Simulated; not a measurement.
The numbers below are computed, except where a source is named.
All-electron atom: Am+ in [Rn] 5f7 7s1 (the NIST ground configuration).

Level of theory: scalar-relativistic Kohn-Sham, PBE, spin-polarised, spherical densities, finite nucleus; open shells are filled with parallel spins first (spin-orbit coupling, left out, can overturn this in heavy ions); Fermi nuclear charge, rms radius 5.9048 fm (a radial shooting solver on a logarithmic mesh with Libxc functionals).

Energy parts (eV):
| part | energy |
|---|---|
| total | -826304.01 |
| kinetic | 983861.70 |
| electron-nucleus | -2102352.10 |
| Hartree | 305801.45 |
| exchange-correlation | -13615.05 |

Orbitals (lengths in bohr, moments of r in powers of bohr; r(90%) holds 90 % of the orbital's charge):
| orbital | occ. | eigenvalue (eV) | r(90%) |
|---|---|---|---|
| 1s up | 1 | -125405.2 | 0.0242 |
| 1s down | 1 | -125405.2 | 0.0242 |
| 2s up | 1 | -23745.63 | 0.0854 |
| 2s down | 1 | -23745.60 | 0.0854 |
| 2p up | 3 | -19514.92 | 0.0840 |
| 2p down | 3 | -19514.90 | 0.0840 |
| 3s up | 1 | -6061.377 | 0.207 |
| 3s down | 1 | -6060.658 | 0.207 |
| 3p up | 3 | -4895.401 | 0.218 |
| 3p down | 3 | -4894.646 | 0.218 |
| 3d up | 5 | -3929.773 | 0.206 |
| 3d down | 5 | -3929.183 | 0.206 |
| 4s up | 1 | -1576.605 | 0.435 |
| 4s down | 1 | -1576.139 | 0.435 |
| 4p up | 3 | -1195.964 | 0.474 |
| 4p down | 3 | -1195.579 | 0.474 |
| 4d up | 5 | -829.0082 | 0.503 |
| 4d down | 5 | -828.5822 | 0.503 |
| 4f up | 7 | -446.5048 | 0.515 |
| 4f down | 7 | -445.8173 | 0.515 |
| 5s up | 1 | -358.9494 | 0.884 |
| 5s down | 1 | -356.6458 | 0.882 |
| 5p up | 3 | -239.7264 | 1.01 |
| 5p down | 3 | -236.6806 | 1.00 |
| 5d up | 5 | -118.4783 | 1.20 |
| 5d down | 5 | -114.7158 | 1.20 |
| 6s up | 1 | -58.2397 | 1.97 |
| 6s down | 1 | -54.3935 | 1.99 |
| 6p up | 3 | -30.1638 | 2.51 |
| 6p down | 3 | -27.1683 | 2.56 |
| 5f up | 7 | -10.0256 | 2.17 |
| 7s up | 1 | -9.4626 | 5.30 |
| 7s down | 0 | -7.9508 | 5.35 |
| 5f down | 0 | -6.2164 | 2.36 |

The highest occupied level is 7s up at -9.463 eV. The electron density at the nucleus is 8.752e+06 e/bohr^3 (large components only). The spin density at the nucleus is 198.1 e/bohr^3 (1s 0.7, 2s -2.2, 3s -19.2, 4s 18.7, 5s -77.1, 6s 56.2, 7s 221.1). The density falls to 0.001 e/bohr^3 at r = 4.49 bohr. Summed over all electrons, <r^2> = 71.97 bohr^2, which gives a Langevin (diamagnetic) susceptibility term of -57 x 10^-6 cm^3/mol.

The calculation behind this took 0.23 s of wall time on one thread (processor not recorded).
